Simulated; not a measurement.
CH₈AsIn, singlet, at a GFN2-xTB geometry (such geometries of metal compounds can be far from the true shape) (core potentials on In); PBE0/def2-TZVPD.

Here is a job for the program.
Input:
```yaml
crystal:
  periodic: [false, false, false]
  atoms:
    - {symbol: In, position_ang: [-0.64418015, 0.09970645, 0.86044585]}
    - {symbol: H, position_ang: [0.14185995, -1.34470281, 1.42295330]}
    - {symbol: H, position_ang: [-2.10309777, -0.26391906, 0.00752970]}
    - {symbol: C, position_ang: [-0.03707443, 2.11840438, 1.50336784]}
    - {symbol: H, position_ang: [-0.43066905, 2.35731846, 2.49145245]}
    - {symbol: H, position_ang: [-0.40373424, 2.86125221, 0.79407557]}
    - {symbol: H, position_ang: [1.05187452, 2.16998644, 1.54213993]}
    - {symbol: As, position_ang: [0.90412529, -0.59460738, -1.55802444]}
    - {symbol: H, position_ang: [2.20772225, -1.26919677, -1.27706739]}
    - {symbol: H, position_ang: [1.23951067, -0.56557554, -3.02351494]}
    - {symbol: H, position_ang: [0.24767340, -1.91916181, -1.72481550]}
basis:
  gaussian:
    orbitals: def2-TZVPD
hamiltonian:
  xc: pbe0
```

Q: Write the output that the program gives for this input, abridged.

A: 
```
Functional definition: PBE0
1532 factors; their error is unknown
mean field evaluation 1: about -67165.9123 eV, gradient 5.4e1 eV
mean field evaluation 2: about -67160.5335 eV, gradient 6.5e1 eV
mean field evaluation 4: about -67172.7367 eV, gradient 2.5e0 eV
mean field evaluation 8: about -67173.0195 eV, gradient 2.0e-1 eV
mean field evaluation 16: about -67173.0195 eV, gradient 2.4e-5 eV
mean field -67173.01950273 eV, -2468.5629352174 hartree, gradient 2.4e-5 eV, S^2 0.000000; 0 other end points of the search recorded, 0 dependent functions left out
reference -67173.01955383 eV, -2468.5629370953 hartree; 34, 34 occupied and 185, 185 virtual orbitals, 1532 factors
Total energy: -67173.01955383 eV, -2468.5629370953 hartree
```
